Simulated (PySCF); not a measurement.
Isomers of C2H12O2SSi3, mass 183.987 u with the commonest isotopes. Method: PBE0/pcSseg-1 in PySCF (dipole) on a GFN2-xTB geometry, gas phase. One conformer each, none proved a minimum here; rigid rotors.

Question: Order these by radius of gyration √(Σ m r²/M), smallest first.
A. `CS(=O)(=O)C([SiH3])([SiH3])[SiH3]`
B. `[CH3:1][CH2:2][O:3][Si@H:4]([OH:5])[SiH2:6][SiH2:7][SH:8]` with C1–C2–O3–Si4 170°, C2–O3–Si4–O5 -51°, O3–Si4–O5–H -165°, O3–Si4–Si6–Si7 130°, Si4–Si6–Si7–S8 30°
C. `[CH3:1][CH2:2][O:3][Si@H:4]([O:5][SiH3:6])[S:7][SiH3:8]` with C1–C2–O3–Si4 -75°, C2–O3–Si4–O5 -48°, O3–Si4–O5–Si6 -71°, O3–Si4–S7–Si8 -8°
D. `[CH3:1][O:2][Si@@H:3]([SiH2:4][O:5][SiH3:6])[S:7][CH3:8]` with C1–O2–Si3–Si4 -168°, O2–Si3–Si4–O5 -163°, Si3–Si4–O5–Si6 155°, O2–Si3–S7–C8 -164°

Answer: A (2.017 Å), C (2.403 Å), D (2.578 Å), B (2.682 Å).

Question: Order these by rotational constant C, largest first.
A. `CS(=O)(=O)C([SiH3])([SiH3])[SiH3]`
B. `[CH3:1][O:2][Si@@H:3]([SiH2:4][O:5][SiH3:6])[S:7][CH3:8]` with C1–O2–Si3–Si4 -168°, O2–Si3–Si4–O5 -163°, Si3–Si4–O5–Si6 155°, O2–Si3–S7–C8 -164°
C. `[CH3:1][CH2:2][O:3][Si@H:4]([O:5][SiH3:6])[S:7][SiH3:8]` with C1–C2–O3–Si4 -75°, C2–O3–Si4–O5 -48°, O3–Si4–O5–Si6 -71°, O3–Si4–S7–Si8 -8°
D. `[CH3:1][CH2:2][O:3][Si@H:4]([OH:5])[SiH2:6][SiH2:7][SH:8]` with C1–C2–O3–Si4 170°, C2–O3–Si4–O5 -51°, O3–Si4–O5–H -165°, O3–Si4–Si6–Si7 130°, Si4–Si6–Si7–S8 30°

Answer: A (959.4 MHz), C (514.4 MHz), B (429.2 MHz), D (400.5 MHz).

Question: Order these by dipole moment, smallest first.
A. `[CH3:1][O:2][Si@@H:3]([SiH2:4][O:5][SiH3:6])[S:7][CH3:8]` with C1–O2–Si3–Si4 -168°, O2–Si3–Si4–O5 -163°, Si3–Si4–O5–Si6 155°, O2–Si3–S7–C8 -164°
B. `[CH3:1][CH2:2][O:3][Si@H:4]([O:5][SiH3:6])[S:7][SiH3:8]` with C1–C2–O3–Si4 -75°, C2–O3–Si4–O5 -48°, O3–Si4–O5–Si6 -71°, O3–Si4–S7–Si8 -8°
C. `CS(=O)(=O)C([SiH3])([SiH3])[SiH3]`
D. `[CH3:1][CH2:2][O:3][Si@H:4]([OH:5])[SiH2:6][SiH2:7][SH:8]` with C1–C2–O3–Si4 170°, C2–O3–Si4–O5 -51°, O3–Si4–O5–H -165°, O3–Si4–Si6–Si7 130°, Si4–Si6–Si7–S8 30°

Answer: A (1.05 D), D (1.27 D), B (2.93 D), C (3.47 D).

```json
{"SMILES": "CCO[Si@H](O[SiH3])S[SiH3]", "point group": "C1", "Ia (u·Å²)": "488.35", "Ib (u·Å²)": "653.31", "Ic (u·Å²)": "982.55", "κ": "0.00", "μa (D)": "1.27", "μb (D)": "2.26", "μc (D)": "1.35"}
{"SMILES": "CS(=O)(=O)C([SiH3])([SiH3])[SiH3]", "point group": "C1", "Ia (u·Å²)": "449.83", "Ib (u·Å²)": "520.25", "Ic (u·Å²)": "526.77", "κ": "-0.85", "μa (D)": "1.23", "μb (D)": "2.31", "μc (D)": "2.29"}
{"SMILES": "CO[Si@@H]([SiH2]O[SiH3])SC", "point group": "C1", "Ia (u·Å²)": "339.32", "Ib (u·Å²)": "927.73", "Ic (u·Å²)": "1177.62", "κ": "-0.78", "μa (D)": "0.88", "μb (D)": "0.13", "μc (D)": "0.55"}
{"SMILES": "CCO[Si@H](O)[SiH2][SiH2]S", "point group": "C1", "Ia (u·Å²)": "263.60", "Ib (u·Å²)": "1120.85", "Ic (u·Å²)": "1261.95", "κ": "-0.93", "μa (D)": "0.61", "μb (D)": "0.73", "μc (D)": "0.85"}
```

Time and hardware: 4 timed runs behind this (PBE0/pcSseg-1 NMR shielding; inputs of 20 atoms) took 42 to 82 s of wall time each, on one thread of Arm Neoverse N1 or Arm Neoverse V2 (where recorded). Some hosts were shared with other jobs, which can slow a run.
